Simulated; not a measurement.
Results of a calculation; reference values are marked as such.
All-electron atom: Am in [Rn] 5f7 7s2. Code: a radial shooting solver on a logarithmic mesh with Libxc functionals. Model: Dirac Kohn-Sham, OLYP, spin-unpolarised, spherical densities, point nucleus; open shells fill j = l - 1/2 first.

Normalised radial functions P(r) = r R(r) (large component), r in bohr:

r	5d5/2
0.001187	0.0000
0.001918	0.0001
0.003125	0.0004
0.005051	0.0017
0.008228	0.0065
0.0133	0.0225
0.02166	0.0721
0.03529	0.1969
0.05703	0.4041
0.0929	0.4940
0.1501	0.0188
0.2446	-0.6966
0.3953	-0.1105
0.6439	1.1692
1.041	0.9579
1.695	0.2200
2.74	0.0133
4.463	0.0001
7.212	0.0000
11.75	0.0000

5d5/2: eigenvalue -106.27 eV, 2 radial nodes at r = 0.152, 0.411 bohr, <r> = 0.837 bohr, 90 % of the charge inside 1.22 bohr.

Run time: the calculation behind this needed 0.28 s of wall time on one thread (processor not recorded).
